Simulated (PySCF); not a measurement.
trans-1,3,3,3-tetrafluoropropene (C3H2F4), SMILES F/C=C/C(F)(F)F. Atoms are numbered in the order given.

```xyz
9

F      0.1612    -2.8433     0.0000
C     -0.2844    -1.5938     0.0000
C      0.5423    -0.5540     0.0000
C      0.0330     0.8517     0.0000
F      0.4634     1.5245    -1.0784
F      0.4634     1.5245     1.0784
F     -1.3096     0.9039     0.0000
H     -1.3765    -1.5230     0.0000
H      1.6267    -0.6874     0.0000
```
Charge 0, spin multiplicity 1.

Geometry optimised at ωB97X-D3(BJ)/def2-SVP.

Two levels are set side by side: PBE/pcSseg-1 (PySCF) and KT2/pcSseg-1 (PySCF). GIAO shifts against CFCl3 (¹⁹F), TMS (¹H), TMS (¹³C) at the same level; non-relativistic, no solvent, atoms listed together averaged. Differences are taken from unrounded values.

```tsv
quantity	PBE
δ(¹⁹F) of F1 (ppm)	-125.7
δ(¹³C) of C2 (ppm)	167.8
δ(¹³C) of C3 (ppm)	110.9
δ(¹³C) of C4 (ppm)	137.1
δ(¹H) of H8 (ppm)	7.62
δ(¹H) of H9 (ppm)	5.79
```

Q: These are the PBE values. What does KT2 give? (Estimate from the structure and the level; the computed values follow.)

A: 
```json
[
 {"quantity": "δ(¹⁹F) of F1 (ppm)", "KT2": "-140.9", "PBE minus KT2": "15.2"},
 {"quantity": "δ(¹³C) of C2 (ppm)", "KT2": "160.0", "PBE minus KT2": "7.8"},
 {"quantity": "δ(¹³C) of C3 (ppm)", "KT2": "103.8", "PBE minus KT2": "7.1"},
 {"quantity": "δ(¹³C) of C4 (ppm)", "KT2": "131.6", "PBE minus KT2": "5.4"},
 {"quantity": "δ(¹H) of H8 (ppm)", "KT2": "7.60", "PBE minus KT2": "0.03"},
 {"quantity": "δ(¹H) of H9 (ppm)", "KT2": "5.70", "PBE minus KT2": "0.09"}
]
```

Rough cost on one machine, each run with all the roots and properties that it gave: KT2 against PBE within a factor of 2.
